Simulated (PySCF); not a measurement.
Predicted microwave data (PBE0/pcSseg-1 in PySCF (dipole) on a GFN2-xTB geometry, gas phase) for one isomer of C6H11NOSi2:

```
Rotational constants : A = 4239, B = 364.8, C = 338.5 MHz
Dipole components    : |μa| = 0.12 D, |μb| = 0.13 D, |μc| = 0.15 D
Inertial defect      : -11.74 u·Å²
κ                    : -0.99
```

Task: Which candidate fits, each taken in the one conformer that was computed?
A. `[N:1]#[C:2][CH2:3][C:4]1=[C:5]([CH2:6][CH2:7][OH:8])[SiH2:9][SiH2:10]1` with C2–C3–C4–C5 66°, C4–C5–C6–C7 149°, C5–C6–C7–O8 -177°, C6–C7–O8–H -56°
B. `[SiH3:1][NH:2][SiH2:3][O:4][c:5]1[cH:6][cH:7][cH:8][cH:9][cH:10]1` with Si1–N2–Si3–O4 -178°, N2–Si3–O4–C5 -177°, Si3–O4–C5–C6 -3°

Result: B. It is [SiH3]N[SiH2]Oc1ccccc1, a near-prolate asymmetric top. The candidates at the same level (rigid rotor, commonest isotopes):

```
                    SMILES  A (MHz)  B (MHz)  C (MHz)  μa (D)  μb (D)  μc (D)  Δ (u·Å²)  point group                        rotor
N#CCC1=C(CCO)[SiH2][SiH2]1     1004    758.4    475.3    0.96    2.38    1.31   -106.66           C1               asymmetric top
    [SiH3]N[SiH2]Oc1ccccc1     4239    364.8    338.5    0.12    0.13    0.15    -11.74            –  near-prolate asymmetric top
```

`N#CCC1=C(CCO)[SiH2][SiH2]1` has B 108 % too high. No structure here is proved a minimum.

Time and hardware: of two timed runs behind this (PBE0/pcSseg-1 NMR shielding; inputs of 21 atoms), the shorter needed 65 s of wall time and the longer 1.7 min, on one thread of Arm Neoverse N1 or Intel Xeon Platinum 8488C. The hosts were shared, so the times are rough.
